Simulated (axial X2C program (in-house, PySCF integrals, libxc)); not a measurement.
# Spin–orbit effects along a row: molecules with H, CCSD(T)

Calculated with an in-house all-electron X2C program for linear molecules (integrals from PySCF), spin-free (one-electron X2C) or two-component (2c: spin–orbit coupling with atomic mean-field Coulomb and Gaunt terms, which also bring small scalar terms), in Dyall basis sets with cores contracted in-house; open shells are unrestricted.

Basis sets: Cn dyall-cv3z, Fl dyall-cv3z, Fr dyall-cv3z, H dyall-v3z, Nh dyall-cv3z, Ra dyall-cv3z, Rg dyall-cv3z, Ts dyall-cv3z. Frozen shells (counts by l): FrH Fr 5s4p3d1f, H none, 10 electrons correlated; RaH Ra 5s4p3d1f, H none, 11 electrons correlated; RgH Rg 6s5p3d2f, H none, 12 electrons correlated; CnH Cn 6s5p3d2f, H none, 13 electrons correlated; NhH Nh 6s5p3d2f, H none, 14 electrons correlated; FlH Fl 6s5p3d2f, H none, 15 electrons correlated; TsH Ts 6s5p3d2f, H none, 18 electrons correlated. Coupled cluster in natural virtuals with an MP2 remainder. Where the outer core of a metal is frozen, bonds come out longer and ionisation energies lower. Frozen cores can differ along the series, which adds to the trend.

```json
{"molecule": "FrH", "spin-free state": "M_S = 0, Λ = 0", "Re (Å)": "2.551", "ωe (cm⁻¹)": "888.2", "De (eV)": "1.63", "2c state": "Ω = 0", "Re 2c (Å)": "2.541", "ωe 2c (cm⁻¹)": "895.0", "De 2c (eV)": "1.65"}
{"molecule": "RaH", "spin-free state": "M_S = 1/2, Λ = 0", "Re (Å)": "2.353", "ωe (cm⁻¹)": "1091.9", "De (eV)": "1.59", "2c state": "Ω = 1/2", "Re 2c (Å)": "2.345", "ωe 2c (cm⁻¹)": "1100.2", "De 2c (eV)": "1.61"}
{"molecule": "RgH", "spin-free state": "M_S = 0, Λ = 0", "Re (Å)": "1.520", "ωe (cm⁻¹)": "2750.1", "De (eV)": "3.59", "2c state": "Ω = 0", "Re 2c (Å)": "1.525", "ωe 2c (cm⁻¹)": "2687.8", "De 2c (eV)": "2.89"}
{"molecule": "CnH", "spin-free state": "M_S = 1/2, Λ = 0", "Re (Å)": "1.809", "ωe (cm⁻¹)": "1074.7", "De (eV)": "0.10", "2c state": "Ω = 1/2", "Re 2c (Å)": "1.644", "ωe 2c (cm⁻¹)": "1796.7", "De 2c (eV)": "0.55"}
{"molecule": "NhH", "spin-free state": "?", "Re (Å)": "?", "ωe (cm⁻¹)": "?", "De (eV)": "?", "2c state": "?", "Re 2c (Å)": "?", "ωe 2c (cm⁻¹)": "?", "De 2c (eV)": "?"}
{"molecule": "FlH", "spin-free state": "M_S = 1/2, Λ = 1", "Re (Å)": "1.944", "ωe (cm⁻¹)": "1477.6", "De (eV)": "2.34", "2c state": "Ω = 1/2", "Re 2c (Å)": "2.009", "ωe 2c (cm⁻¹)": "901.2", "De 2c (eV)": "0.12"}
{"molecule": "TsH", "spin-free state": "M_S = 0, Λ = 0", "Re (Å)": "1.803", "ωe (cm⁻¹)": "1991.1", "De (eV)": "2.85", "2c state": "Ω = 0", "Re 2c (Å)": "1.962", "ωe 2c (cm⁻¹)": "1506.5", "De 2c (eV)": "1.83"}
```

Question: Estimate the 2c Re and ωe of NhH as the mean of its neighbours in the table.

Answer: Re ≈ 1.826 Å, ωe ≈ 1349.0 cm⁻¹. The CCSD(T) runs give the row below, so the estimate misses by 0.044 Å and -45.6 cm⁻¹.

| molecule | spin-free state | Re (Å) | ωe (cm⁻¹) | De (eV) | 2c state | Re 2c (Å) | ωe 2c (cm⁻¹) | De 2c (eV) |
| --- | --- | --- | --- | --- | --- | --- | --- | --- |
| NhH | M_S = 0, Λ = 0 | 2.002 | 1260.4 | 2.44 | Ω = 0 | 1.782 | 1394.6 | 1.47 |

Each entry is the lowest single determinant of a limited PBE0 search at one distance. De goes to single-determinant-based atoms at the same level (for ions the charge split of lowest energy) and is withheld (n/a) where an atom does not fit its ground term or J level. Main or longest-lived isotopes. One determinant is a doubtful description, or other states lie close, for FlH; these need not be ground states, and all values refer to the states named. The lowest determinant changes configuration between the Hamiltonians for FlH, so two states are compared there.

Timing: 14 timed runs behind this (inputs of 2 atoms) needed 21 s to 3 min of wall time each (median 90 s), on one thread of various AMD EPYC, Arm Neoverse and Intel Xeon processors. The hosts were shared with other jobs.
